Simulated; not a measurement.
`C[O][Ti]([O]C)([O]C)[O][Si](O)(O)O` + `O[SiH2]F` → `O[Si](O)(O)O[SiH2]F` + `C[O][Ti]([OH])([O]C)[O]C`  (ligand exchange at the Si–O bond)

Calculated with an electronic-structure code (gas phase, PBE0-D4/def2-TZVP geometries, no zero-point term in ΔE). CCSD(T)/CBS is the MP2 limit (def2-TZVPP, def2-QZVPP) plus CCSD(T) − MP2 in def2-TZVPP, frozen cores. DFT in def2-TZVPP. For Ti outer-core shells are correlated without core-valence functions, which leaves a few kJ/mol of doubt a bond. Scalar relativity is left out up to krypton. Each species was taken in one conformer, which may not be the lowest.

`C[O][Ti]([O]C)([O]C)[O][Si](O)(O)O`:

Cartesian coordinates in Å:
```
C 0.730 -2.792 -0.374
O 0.086 -1.757 0.301
Ti -0.641 -0.150 0.436
O -2.400 -0.234 0.746
C -3.418 -0.215 1.693
O 0.169 0.718 1.762
C 1.353 0.838 2.487
O -0.325 0.724 -1.138
Si 0.812 1.199 -2.178
O 1.609 -0.155 -2.635
O 0.127 2.010 -3.425
O 1.929 2.210 -1.545
H 0.016 -3.586 -0.616
H 1.515 -3.216 0.260
H 1.181 -2.420 -1.299
H -3.689 -1.235 1.987
H -3.117 0.337 2.591
H -4.306 0.268 1.273
H 2.055 1.494 1.962
H 1.827 -0.139 2.629
H 1.142 1.269 3.471
H 2.396 -0.018 -3.163
H -0.743 1.712 -3.696
H 1.694 3.139 -1.529
```

`O[SiH2]F`:

```xyz
6

O     0.047    0.418   -1.201
Si    0.034   -0.287    0.268
F    -1.400   -0.148    0.955
H     0.025    1.374   -1.259
H     0.300   -1.719    0.043
H     0.994    0.360    1.193
```

`O[Si](O)(O)O[SiH2]F`:

Z-matrix (Å, degrees):
```
Si
O 1 1.630
O 1 1.626 2 106.8
O 1 1.626 2 114.8 3 119.9
O 1 1.625 2 108.5 3 -122.9
H 2 0.958 1 117.7 3 165.0
H 3 0.958 1 117.3 2 -35.9
H 4 0.958 1 117.1 2 -72.0
Si 5 1.620 1 145.5 2 166.0
F 9 1.594 5 108.8 1 -94.5
H 9 1.477 5 108.6 1 149.0
H 9 1.478 5 111.3 1 23.6
```

`C[O][Ti]([OH])([O]C)[O]C`:

Cartesian coordinates in Å:
```
C -2.270 1.428 -0.479
O -1.468 0.647 0.348
Ti 0.186 0.026 0.610
O 0.834 0.625 2.196
O 1.226 0.643 -0.705
C 2.370 1.348 -1.059
O 0.166 -1.760 0.595
C -0.564 -2.917 0.346
H -2.614 2.318 0.059
H -1.725 1.750 -1.373
H -3.150 0.858 -0.796
H 1.240 0.127 2.906
H 3.118 0.670 -1.485
H 2.810 1.852 -0.191
H 2.126 2.106 -1.812
H -0.394 -3.646 1.146
H -1.639 -2.706 0.295
H -0.253 -3.368 -0.602
```

| level | ΔE (eV) |
| --- | --- |
| ωB97X-V | 0.15 |
| PBE | 0.13 |

Q: What does CCSD(T)/CBS give? (Best estimate.)

A: the program gave: +0.19 eV. The listed levels differ from it by -0.04, -0.06 eV.

Largest T1 diagnostic among the species: 0.022, so the coupled-cluster value is less sure than usual.

In def2-TZVPP, CCSD(T) changes the Hartree–Fock value by +0.11 eV (the triples alone add +0.03 eV) and MP2 changes it by +0.11 eV. The D4 term adds +0.06 eV with B3LYP and +0.04 eV with PBE0; it sums over pairs of atoms, weighted by their polarisabilities, and B3LYP, whose exchange is more repulsive, gets the larger term.

B3LYP here is the variant with VWN-RPA as its local correlation; programs differ in this.

CCSD(T)/CBS has its own doubt, a few kJ/mol and more with outer-core shells, so smaller differences from it don't rank the levels.

Wall times of runs on species here (6 to 24 atoms): PBE0-D4/def2-TZVPP single point (4 runs), 1.4 to 20 s each on 2 to 11 threads, plus one NVIDIA H100 GPU for 3 of the runs; wB97X-V/def2-TZVPP single point (4 runs), 4.3 to 19 s each on 2 to 11 threads, plus one NVIDIA H100 GPU for 3 of the runs; MP2/def2-QZVPP single point (4 runs), 7.5 to 17 s each on 2 to 11 threads, plus one NVIDIA H100 GPU for 3 of the runs; CCSD(T)/def2-TZVPP single point (4 runs), 16 s to 2.1 min each on 2 to 11 threads, plus one NVIDIA H100 GPU for 3 of the runs; PBE0-D4/def2-TZVP vibrational analysis, 38 s on 2 threads; PBE0-D4/def2-TZVP relaxation (4 runs), 12 s to 3.6 min each on 2 to 11 threads, plus one NVIDIA H100 GPU for 3 of the runs. The processor was AMD EPYC 7R13 (where recorded). Some hosts and some GPUs were shared with other jobs. The program was a development build.
